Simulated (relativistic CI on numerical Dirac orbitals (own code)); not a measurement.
**Fl: what numerical and physical settings do to a radial Dirac CI calculation**

Reference input:

```
atom Fl  Z=114  charge=0  electrons=114
nucleus A=290  rms_radius_fm=6.1036
hamiltonian dirac-coulomb  breit=on  qed=on  c_scale=1
orbitals kli  potential=per-configuration
slater_scale 1
correlation none
mixing on
grid step=0.0125 r_max=323.6
scf mixing=0.4 start=green max_iterations=150 tolerance=2e-08 node_fill=0.05
configurations
  [Rn] 5f14 6d10 7s2 7p2
  [Rn] 5f14 6d10 7s2 7p 7d
end
```

Computed lowest total energy -49569.55393 Ha, first excitation 26659.1 cm⁻¹, 26 SCF steps. Runs with settings changed; * marks those that are bad on purpose (the QED terms keep the true α when c is scaled):

```
                                                           Changed        Outcome  Lowest level  ΔE (Ha)  First excitation (cm⁻¹)  SCF steps                                                                                                    Message
Breit term off, speed of light × 2, node fill of the KLI weights 0      converged       7p² ³P0     5670                   2117.5         24                                                                                                           
   end of the grid at 161.8 bohr, node fill of the KLI weights 0.2      converged       7p² ³P0  -0.0494                  28228.5         26                                                                                                           
                                   Slater scale 0.6, QED terms off      converged       7p² ³P0    -60.7                  28275.0         26                                                                                                           
                                                    Breit term off      converged       7p² ³P0    -85.7                  27395.0         26                                                                                                           
                                      nuclear radius 610.3573 fm *      converged       7p² ³P0    11100                   4784.1         25                                                                                                           
                                               iteration limit 1 *  not converged                                                          1  SCF of 1s2 2s2 2p6 3s2 3p6 3d10 4s2 4p6 4d10 4f14 5s2 5p6 5d10 5f14 6s2 6p6 6d10 7s2 7p2 did not converge
```

With so few configurations and no correlation, terms lie too far apart (by 10 to 50 % near neutrality), their order can be wrong, and levels of other configurations are missing.
